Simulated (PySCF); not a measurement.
Species: C₃H₇BrSi.
SMILES with atom numbers: `[Br:1][SiH:2]1[CH2:3][CH2:4][CH2:5]1` (hydrogens: H6 on Si2; H7, H8 on C3; H9, H10 on C4; H11, H12 on C5)

Method: PBE0-D3(BJ)/def2-SVP geometry optimisation, gas phase in PySCF; density fitting, grid level 1; the optimiser is geomeTRIC in internal coordinates, started from a GFN2-xTB structure with every atom displaced at random (about 0.01 Å).

Step 0: E = -81121.7572 eV
```
atom  x, y, z in Å  |  force x, y, z in eV/Å
Br1     2.5821    0.8751   -0.7836   -0.021   0.013   0.028
Si2     0.7114    0.3221    0.3206   -0.605  -0.136  -1.374
C3     -0.9300    1.0335   -0.3761    1.089   0.378  -0.057
C4     -1.4245   -0.3908   -0.5750   -1.235  -0.149   1.207
C5     -0.1827   -1.2304   -0.3337    0.375  -0.002   1.059
H6      1.0459    0.4664    1.7295    0.039   0.008   0.699
H7     -1.5069    1.6501    0.2895   -0.561   0.546   0.473
H8     -0.7885    1.5787   -1.3170    0.082   0.111  -0.092
H9     -1.8903   -0.5471   -1.5363   -0.259  -0.167  -0.726
H10    -2.2201   -0.6269    0.1854    0.505   0.106  -0.478
H11     0.2244   -1.6340   -1.2361    0.620  -0.376  -0.919
H12    -0.3127   -2.0527    0.3704   -0.028  -0.331   0.181
```

Step 1: E = -81121.8870 eV
```
atom  x, y, z in Å  |  force x, y, z in eV/Å
Br1     2.5846    0.9004   -0.7874    0.053  -0.021  -0.036
Si2     0.7053    0.3141    0.2600   -0.306  -0.043   0.241
C3     -0.9102    1.0650   -0.3755    0.039   0.067   0.124
C4     -1.4417   -0.3876   -0.5483    0.021  -0.001  -0.204
C5     -0.1707   -1.2561   -0.3194    0.198  -0.061  -0.241
H6      0.9635    0.4269    1.7274    0.061   0.028  -0.027
H7     -1.5074    1.7064    0.2947    0.127  -0.048  -0.053
H8     -0.7788    1.5990   -1.3247   -0.025   0.020  -0.135
H9     -1.9105   -0.5572   -1.5349    0.021  -0.003   0.151
H10    -2.1956   -0.6131    0.2157   -0.117  -0.022   0.050
H11     0.2680   -1.6599   -1.2504   -0.141   0.077   0.085
H12    -0.2985   -2.0938    0.3802    0.068   0.009   0.045
```

**Question.** Estimate the geometry and energy of step 2. (The exact step hangs on the optimiser's Hessian estimate; all steps are aligned on step 1, rigid shifts and turns removed.)

**Answer.** E = -81121.8961 eV, largest force 0.127 eV/Å
```
atom  x, y, z in Å  |  force x, y, z in eV/Å
Br1     2.5837    0.8899   -0.7736    0.041  -0.013  -0.020
Si2     0.6956    0.3138    0.2705   -0.108  -0.023   0.062
C3     -0.9088    1.0656   -0.3798    0.026   0.038  -0.010
C4     -1.4443   -0.3889   -0.5442   -0.006  -0.001   0.002
C5     -0.1669   -1.2539   -0.3270    0.064  -0.032  -0.041
H6      0.9619    0.4308    1.7355    0.010   0.010  -0.016
H7     -1.4952    1.7142    0.2872    0.012   0.010  -0.005
H8     -0.7807    1.5905   -1.3388    0.001  -0.029  -0.003
H9     -1.9183   -0.5618   -1.5231   -0.020  -0.006   0.024
H10    -2.2000   -0.6152    0.2234    0.000   0.010  -0.005
H11     0.2586   -1.6458   -1.2642   -0.035   0.039   0.004
H12    -0.2776   -2.0953    0.3718    0.014  -0.004   0.008
```

The energy changes by -0.0091 eV. The first-order estimate −F·Δx gives -0.0143 eV and the mean of the old and new forces, exact on a quadratic surface, -0.0092 eV. The step makes an angle of 65° with the force vector and moves no atom by more than 0.023 Å.

The cost below is that of the whole optimisation. Hardware: an Arm Neoverse V2 with one thread, no GPU (shared host). Cost: 87 s, 0.54 GiB resident at most.
